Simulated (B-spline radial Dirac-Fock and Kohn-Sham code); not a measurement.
Two-hole binding energies of At³⁺

System: the At³⁺ ion, [Xe] 4f14 5d10 6s2 6p2.

Input of the calculation (task.json; shells as n, l, electrons):

```json
{"items": [{
  "Z": 85,
  "q": 3,
  "cfg": [[1, 0, 2], [2, 0, 2], [2, 1, 6], [3, 0, 2], [3, 1, 6], [3, 2, 10], [4, 0, 2], [4, 1, 6], [4, 2, 10], [4, 3, 14], [5, 0, 2], [5, 1, 6], [5, 2, 10], [6, 0, 2], [6, 1, 2]],
  "A": 210,
  "rrms": 5.5391,
  "do": ["binding", "quiet", "double"]
}]}
```

Command: `python xray_run.py task.json out`

These are calculated numbers from a B-spline atomic structure program; the model is relaxed Dirac-Fock hole states (ΔSCF) with Breit and QED corrections and a finite nucleus. U is the two-hole binding energy less the two single-hole energies, the effective repulsion of the holes after relaxation. Each two-hole energy is an average over J within one jj subconfiguration.

```csv
holes,E(a) (eV),E(b) (eV),E(ab) (eV),U (eV)
1s⁻¹ 3d3/2⁻¹,95759.5,2943.3,98829.7,126.8
1s⁻¹ 3d5/2⁻¹,95759.5,2822.2,98701.5,119.7
2p1/2⁻¹ 2p3/2⁻¹,16817.1,14247.1,31362.7,298.6
2p1/2⁻¹ 3s⁻¹,16817.1,4359.7,21292.0,115.2
2s⁻¹ 3d3/2⁻¹,17527.9,2943.3,20593.7,122.6
2s⁻¹ 3d5/2⁻¹,17527.9,2822.2,20467.1,117.0
2p1/2⁻¹ 3d5/2⁻¹,16817.1,2822.2,19759.8,120.5
2p3/2⁻¹ 3s⁻¹,14247.1,4359.7,18718.2,111.4
3p1/2⁻²,4041.1,4041.1,8174.4,92.3
3d3/2⁻¹ 3d5/2⁻¹,2943.3,2822.2,5857.6,92.0
4d3/2⁻²,571.1,571.1,1178.0,35.8
4d3/2⁻¹ 4d5/2⁻¹,571.1,543.7,1150.9,36.0
4f7/2⁻²,239.3,239.3,?,?
5p3/2⁻²,156.7,156.7,333.3,19.9
```

Problem. Give the missing two-hole energy and U.

Solution. E(ab) = 513.8 eV and U = 35.2 eV.
